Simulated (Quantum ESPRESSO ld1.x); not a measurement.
The mean radii <r> (bohr) of the occupied orbitals of an atom or ion are listed with their occupations. Method: Dirac Kohn-Sham, LDA (Slater exchange, Perdew-Zunger correlation), spin-unpolarised, spherical densities, point nucleus; computed with ld1.x of Quantum ESPRESSO 7.5.

| orbital | occ. | <r> |
|---|---|---|
| 1s1/2 | 2 | 0.01336 |

Name the element and its charge. Open shells, if any, are shared by 2j + 1.

Answer. Z = 93, neptunium, charge +91: Np91+ in [He]. The 1s radius gives Z: for a bare nucleus <r> = (2 gamma + 1)/(2Z) with gamma = sqrt(1 - (Z/c)^2), 0.01327 bohr for Z = 93, and screening makes it slightly larger (0.01336 here). The occupations add up to 2, and the charge is Z minus that.

The calculation behind this took 0.86 s of wall time on one thread (processor not recorded).
